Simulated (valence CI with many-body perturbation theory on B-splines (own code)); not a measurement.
## E1 transitions of Ts³⁶⁺

Method: configuration interaction combined with many-body perturbation theory (CI+MBPT): three valence electrons over a frozen Dirac-Fock core [Xe] 4f14 5d10, radial functions for each j: 7 s, 7 p, 7 d, 7 f, 4 g, 2 h, with the one-electron correlation potential Σ1, the two-electron term Σ2, the three-electron term Σ3, Breit, model QED; selected CI, second order for the rest, scaled by the run's own slope (own B-spline code, finite nucleus).

No measured spectrum was set against this ion. As an estimate, large intervals hold to a few tenths of a per cent, small ones and those within an open d or f shell to about a per cent. Excitations out of the core, of the other parity, are not computed and may begin above about 180 eV (a cautious bound); beyond it only levels of the ground parity were kept, without lifetimes. The start configuration was taken from a lighter ion of the sequence.

Lines 51 to 100 of 586 in falling wavelength, among levels below 180.17 eV, chosen from the strongest by gf and those to the six lowest levels. Wavelengths and rates use the calculated energies. Electric multipoles are in the length gauge, E1 and E2 with the static RPA response of the core. Weak lines are less certain than strong ones. Lines between different terms over intervals too small for the method are left out, as are lines whose strength nearly cancels.

Levels are named by their leading jj configuration (3d3/2^4 stands for four electrons in 3d with j = 3/2), which in mixed levels can hold well under half, so a name can repeat and another be missing. Letters in brackets count levels of one name in rising energy.

| λ vac (Å) | Upper | Lower | A (s⁻¹) | S (a.u.) |
| --- | --- | --- | --- | --- |
| 286.8 | (5f5/2 6s 6p1/2) J=7/2 | (5f7/2 6s^2) J=7/2 | 2.57e+07 | 2.39e-03 |
| 286.6 | (5f5/2^2 6p1/2) J=9/2 | (5f5/2 5f7/2 6s) J=9/2 [b] | 3.81e+07 | 4.43e-03 |
| 286.5 | (5f5/2 5f7/2 6p1/2) J=9/2 [a] | (5f7/2^2 6s) J=7/2 | 1.19e+07 | 1.38e-03 |
| 286.2 | (5f5/2 5f7/2 6p1/2) J=11/2 [a] | (5f7/2^2 6s) J=11/2 | 3.94e+07 | 5.47e-03 |
| 285.8 | (5f5/2 5f7/2 6p1/2) J=9/2 [a] | (5f7/2^2 6s) J=11/2 | 3.15e+07 | 3.63e-03 |
| 285.4 | (5f7/2^2 6s) J=9/2 | (5f5/2^2 5f7/2) J=11/2 [a] | 2.91e+04 | 3.34e-06 |
| 285.2 | (5f5/2 5f7/2 6s) J=7/2 [b] | (5f5/2^3) J=9/2 | 1.43e+06 | 1.31e-04 |
| 284.7 | (5f5/2 5f7/2 6s) J=3/2 [b] | (5f5/2^3) J=3/2 | 1.81e+06 | 8.25e-05 |
| 284.0 | (5f7/2^2 6s) J=5/2 | (5f5/2^2 5f7/2) J=5/2 [a] | 6.13e+05 | 4.16e-05 |
| 279.0 | (5f5/2 5f7/2 6p1/2) J=5/2 [a] | (5f7/2^2 6s) J=7/2 | 5.40e+07 | 3.47e-03 |
| 277.0 | (5f5/2 5f7/2 6s) J=1/2 | (5f5/2^3) J=3/2 | 1.17e+06 | 2.45e-05 |
| 276.7 | (5f5/2^2 6p1/2) J=9/2 | (5f5/2 5f7/2 6s) J=9/2 [a] | 3.71e+07 | 3.88e-03 |
| 276.5 | (5f7/2^2 6s) J=3/2 | (5f5/2^2 5f7/2) J=5/2 [a] | 5.47e+05 | 2.28e-05 |
| 276.5 | (5f7/2^2 6s) J=11/2 | (5f5/2^2 5f7/2) J=11/2 [a] | 2.94e+05 | 3.68e-05 |
| 275.9 | (5f5/2^2 6p1/2) J=3/2 | (5f5/2 5f7/2 6s) J=5/2 [b] | 4.12e+07 | 1.71e-03 |
| 275.2 | (5f5/2 5f7/2 6p1/2) J=1/2 | (5f7/2^2 6s) J=3/2 | 7.43e+07 | 1.53e-03 |
| 273.6 | (5f5/2 5f7/2 6p1/2) J=5/2 [b] | (5f7/2^2 6s) J=3/2 | 2.49e+07 | 1.51e-03 |
| 273.4 | (5f5/2 5f7/2 6p1/2) J=9/2 [b] | (5f7/2^2 6s) J=7/2 | 1.60e+07 | 1.61e-03 |
| 269.6 | (5f5/2^2 6p1/2) J=7/2 | (5f5/2 5f7/2 6s) J=9/2 [b] | 5.36e+07 | 4.15e-03 |
| 269.2 | (5f5/2 5f7/2 6p1/2) J=7/2 [b] | (5f7/2^2 6s) J=7/2 | 2.72e+07 | 2.10e-03 |
| 268.9 | (5f5/2^2 6p1/2) J=5/2 | (5f5/2 5f7/2 6s) J=5/2 [a] | 4.87e+07 | 2.80e-03 |
| 268.6 | (5f5/2 5f7/2 6s) J=11/2 [b] | (5f5/2^3) J=9/2 | 1.24e+05 | 1.42e-05 |
| 262.3 | (5f5/2^2 6p1/2) J=1/2 | (5f5/2 5f7/2 6s) J=1/2 | 1.79e+08 | 3.19e-03 |
| 260.9 | (5f5/2^2 6p1/2) J=7/2 | (5f5/2 5f7/2 6s) J=9/2 [a] | 4.39e+07 | 3.08e-03 |
| 260.8 | (5f5/2 6p1/2^2) J=5/2 | (5f7/2 6s 6p1/2) J=7/2 [b] | 3.92e+07 | 2.06e-03 |
| 260.5 | (5f5/2 6p1/2^2) J=5/2 | (5f7/2 6s 6p1/2) J=5/2 | 5.92e+07 | 3.10e-03 |
| 260.3 | (5f5/2 5f7/2 6p1/2) J=13/2 | (5f7/2^2 6s) J=11/2 | 1.67e+07 | 2.04e-03 |
| 260.2 | (5f5/2^2 6p1/2) J=3/2 | (5f5/2 5f7/2 6s) J=5/2 [a] | 9.19e+07 | 3.20e-03 |
| 255.1 | (5f5/2 5f7/2 6p1/2) J=11/2 [b] | (5f7/2^2 6s) J=11/2 | 2.32e+07 | 2.28e-03 |
| 251.0 | (5f5/2 5f7/2 6p1/2) J=13/2 | (5f7/2^2 6s) J=13/2 | 5.23e+07 | 5.71e-03 |
| 248.6 | (5f7/2^2 6s) J=7/2 | (5f5/2^3) J=5/2 | 5.17e+02 | 3.14e-08 |
| 238.9 | (5f7/2^2 6s) J=5/2 | (5f5/2^3) J=5/2 | 9.35e+03 | 3.78e-07 |
| 238.9 | (5f5/2 6p1/2^2) J=5/2 | (5f7/2 6s 6p1/2) J=7/2 [a] | 3.54e+07 | 1.43e-03 |
| 238.5 | (5f5/2 6s 6p1/2) J=5/2 [a] | (5f5/2 6s^2) J=5/2 | 8.09e+08 | 3.25e-02 |
| 235.3 | (5f7/2 6s 6p1/2) J=7/2 [a] | (5f7/2 6s^2) J=7/2 | 6.01e+08 | 3.09e-02 |
| 233.6 | (5f7/2^2 6s) J=3/2 | (5f5/2^3) J=5/2 | 1.33e+05 | 3.34e-06 |
| 233.1 | (5f5/2 5f7/2 6p1/2) J=9/2 [a] | (5f5/2 5f7/2 6s) J=11/2 [b] | 2.05e+08 | 1.28e-02 |
| 232.7 | (5f5/2 5f7/2 6p1/2) J=5/2 [a] | (5f5/2 5f7/2 6s) J=3/2 [b] | 4.44e+08 | 1.66e-02 |
| 229.5 | (5f5/2 5f7/2 6p1/2) J=11/2 [a] | (5f5/2 5f7/2 6s) J=13/2 | 2.34e+08 | 1.68e-02 |
| 228.0 | (5f5/2 5f7/2 6p1/2) J=7/2 [a] | (5f5/2 5f7/2 6s) J=5/2 [b] | 6.80e+08 | 3.18e-02 |
| 227.9 | (5f7/2^2 6s) J=5/2 | (5f5/2^3) J=3/2 | 5.98e+03 | 2.10e-07 |
| 227.3 | (5f7/2^2 6s) J=9/2 | (5f5/2^3) J=9/2 | 2.63e+04 | 1.52e-06 |
| 226.7 | (5f5/2 5f7/2 6p1/2) J=3/2 [a] | (5f5/2 5f7/2 6s) J=1/2 | 1.27e+09 | 2.92e-02 |
| 225.4 | (5f5/2 5f7/2 6p1/2) J=5/2 [a] | (5f5/2 5f7/2 6s) J=3/2 [a] | 5.68e+08 | 1.93e-02 |
| 224.3 | (5f5/2 5f7/2 6p1/2) J=9/2 [b] | (5f5/2 5f7/2 6s) J=11/2 [b] | 5.35e+07 | 2.98e-03 |
| 223.1 | (5f7/2^2 6s) J=3/2 | (5f5/2^3) J=3/2 | 3.55e+04 | 7.77e-07 |
| 222.8 | (5f5/2 6s 6p1/2) J=7/2 | (5f5/2 6s^2) J=5/2 | 1.03e+10 | 4.48e-01 |
| 221.9 | (5f5/2 5f7/2 6p1/2) J=1/2 | (5f5/2 5f7/2 6s) J=1/2 | 2.44e+09 | 2.63e-02 |
| 221.9 | (5f5/2 5f7/2 6p1/2) J=9/2 [a] | (5f5/2 5f7/2 6s) J=7/2 [b] | 2.56e+09 | 1.38e-01 |
| 221.7 | (5f5/2 5f7/2 6p1/2) J=3/2 [a] | (5f5/2 5f7/2 6s) J=3/2 [b] | 4.46e+07 | 9.59e-04 |

Run time: the calculation behind this took 1.7 min of wall time on one thread of Intel Xeon at 2.3 GHz. The host was shared with other jobs.
